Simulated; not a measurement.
The gradient vanishes at this geometry of C2H6Cl2Si2, reached from a start meant as C2H6Cl2Si2.

```xyz
12

Cl    -0.0149     2.1979    -1.6809
C     -0.2318     0.4904    -1.2164
Si     1.2731    -0.3201    -0.3518
C      0.3028    -0.5154     1.2644
Si    -1.1862     0.2501     0.4093
Cl    -2.7550    -1.0677     0.2107
H     -0.6253    -0.0504    -2.0760
H      1.6538    -1.6176    -0.9698
H      2.4447     0.5866    -0.2764
H      0.6814     0.0776     2.0994
H      0.1630    -1.5429     1.6007
H     -1.7057     1.5112     0.9867
```
Charge 0, spin multiplicity 1.

### Question
A frequency calculation with PBE0/def2-TZVP, restricted as run follows. What does it show?

### Answer
First-order saddle, 43i cm⁻¹. Vibrational wavenumbers (cm⁻¹): 43i, 120, 142, 202, 232, 393, 432, 511, 555, 622, 653, 671 (the lowest ones). The lowest imaginary mode moves mainly H10, H8, H11, H9, H12. Stepping along it and relaxing lowers the energy by 3.06 kJ/mol: the bonds are kept (that point against this one: the four-membered ring more puckered; Cl–C–Si–Cl torsions 96° against 129°), and the point group is then C1 (minimum).
